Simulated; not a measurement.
All-electron atom: Pa+ in [Rn] 5f2 7s2 (the NIST ground configuration).

All-electron calculation, Dirac Kohn-Sham, PBE, spin-unpolarised, spherical densities, finite nucleus; open shells fill j = l - 1/2 first; Fermi nuclear charge, rms radius 5.6995 fm. Program: a radial shooting solver on a logarithmic mesh with Libxc functionals.

Energy parts (hartree):
| part | energy |
|---|---|
| total | -27286.2238 |
| kinetic | 33180.1360 |
| electron-nucleus | -70177.9756 |
| Hartree | 10180.2902 |
| exchange-correlation | -468.6743 |

Orbitals (lengths in bohr, moments of r in powers of bohr):
orbital  occ.  eigenvalue (hartree)       <r^4>
1s1/2       2             -4139.290   2.080e-07
2s1/2       2             -770.1131  0.00002838
2p1/2       2             -743.0531  0.00001626
2p3/2       4             -609.8383  0.00003017
3s1/2       2             -193.8340    0.001010
3p1/2       2             -181.3737   0.0008572
3p3/2       4             -150.7724    0.001346
3d3/2       4             -130.6924   0.0008546
3d5/2       6             -124.4457   0.0009730
4s1/2       2             -49.19403     0.02065
4p1/2       2             -43.56796     0.02107
4p3/2       4             -35.63627     0.03182
4d3/2       4             -26.58026     0.03370
4d5/2       6             -25.11662     0.03781
4f5/2       6             -13.22776     0.04149
4f7/2       8             -12.85049     0.04389
5s1/2       2             -11.01758      0.3824
5p1/2       2              -8.85121      0.4632
5p3/2       4              -7.00730      0.7068
5d3/2       4              -3.82544       1.240
5d5/2       6              -3.55361       1.409
6s1/2       2              -1.92972       9.326
6p1/2       2              -1.30897       15.23
6p3/2       4              -1.00637       25.63
7s1/2       2              -0.35686       365.6
5f5/2       2              -0.35548       20.31
5f7/2       0              -0.32918       23.67

The highest occupied level is 5f5/2 at -9.673 eV. For comparison, the ionisation energy in NIST's Atomic Spectra Database is 11.9 eV (semi-empirical). In exact Kohn-Sham theory the highest level is minus the ionisation energy, but local and semilocal functionals leave it too shallow, through self-interaction and a potential that decays too fast; potentials with the right tail come closer. Summed over all electrons, <r^2> = 85.36 bohr^2, which gives a Langevin (diamagnetic) susceptibility term of -67.6 x 10^-6 cm^3/mol. The density falls to 0.001 e/bohr^3 at r = 5.04 bohr.

Beside tabulated values, note that spin-unpolarised runs miss the spin-polarisation part of the exchange energy of open shells.

The run behind this needed 0.23 s of wall time on one thread (processor not recorded).
